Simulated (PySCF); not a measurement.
# Assignment exercise: C₄H₉FO₃Si

Mapped SMILES: `[CH3:1][O:2][CH2:3][CH2:4][C:5](=[O:6])[O:7][SiH2:8][F:9]` (H(Xn): hydrogen on atom n).

- σ from GIAO-PBE0/pcSseg-1
- geometry from GFN2-xTB
- run in PySCF 2.14
- one averaged value for each set of equivalent atoms, one conformer, no relativistic terms, isolated molecule

δ = σ(ref) − σ, references computed at the same level: 13C (σref 186.93) and 1H (σref 31.72) against TMS.

Problem. Assign these signals to the numbered atoms. 13C{1H} NMR (computed): δ 177.6, 72.3, 61.6, 38.9.

Solution. 
177.6 → C5, carbonyl carbon
72.3 → C3, sp3 CH2 bonded to O: pulled downfield by the heteroatom
61.6 → C1, methyl carbon bonded to O: deshielded by the electronegative neighbour
38.9 → C4, sp3 CH2 α to a carbonyl: α to the electron-withdrawing carbonyl group

Problem. Assign these signals to the numbered atoms. 1H NMR (300 MHz, computed): δ 5.25 (m, 2H), 3.59 (t, 2H), 3.58 (s, 3H), 2.84 (t, 2H).

Solution. 
| δ (ppm) | atoms | environment | reason |
| --- | --- | --- | --- |
| 5.25 | H(Si8) | hydrogen on a silicon bonded to F, O | – |
| 3.59 | H(C3) | hydrogen on an sp3 CH2 bonded to O | its carbon carries O, hence the downfield position |
| 3.58 | H(C1) | hydrogen on a methyl carbon bonded to O | its carbon carries O, an electronegative neighbour |
| 2.84 | H(C4) | hydrogen on an sp3 CH2 α to a carbonyl | α to C=O |

H(C3) and H(C1) lie closer than the usual error of such a calculation, so a measured spectrum could show them in the other order.

Splittings by 19F in the carbon and heteronuclear signals aren't shown, as no couplings were computed. Shifts are as computed. Against solution values, carbons near 30 ppm lie about +3 ppm off and those near 130 ppm about +5 ppm. Of 1309 compounds with measured shifts, 239 miss one by over three times the rms of a fit or turn the order of signals round; such compounds aren't used in these exercises. Multiplicities follow the n + 1 count of equivalent neighbours, as no J values were calculated; m marks all less simple cases, F and P coupling included.

The PBE0/pcSseg-1 NMR shielding run behind this (18 atoms in its input) took 81 s of wall time on one thread of Arm Neoverse N1, with a peak memory of 0.91 GiB. The host was shared with other jobs, which can slow a run.
